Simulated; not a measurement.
The numbers below are computed, except where a source is named.
Initial-state core-level shifts of the nobelium ion No+ when its valence configuration changes from [Rn] 5f14 7s1. Level of theory: Dirac Kohn-Sham, PBE, spin-unpolarised, spherical densities, point nucleus; open shells fill j = l - 1/2 first (a radial shooting solver on a logarithmic mesh with Libxc functionals). Shifts are changes of the shell-averaged eigenvalues in eV (positive: less bound).

valence                    2s       3s       4s      6p
5f13 7s1 7p1           -8.222   -8.527   -8.525  -5.715
5f14 6d0.5 7s0.5       +0.496   +0.487   +0.487  +0.512
5f12 6d1 7s1 7p1      -14.142  -14.860  -14.829  -8.705
5f13 6d1 7s1           -5.589   -5.925   -5.922  -3.167
5f13 6d0.5 7s0.5 7p1   -7.464   -7.783   -7.783  -4.996
5f13 7s2               -7.026   -7.337   -7.332  -4.547
5f14 7s0.5 7p0.5       -0.628   -0.623   -0.625  -0.631
5f14 7p1               -1.244   -1.234   -1.237  -1.248
5f14 6d0.5 7p0.5       -0.113   -0.118   -0.119  -0.102

Run times: 10 timed runs behind this took 0.32 to 0.41 s of wall time each (median 0.34 s), on one thread (processor not recorded).
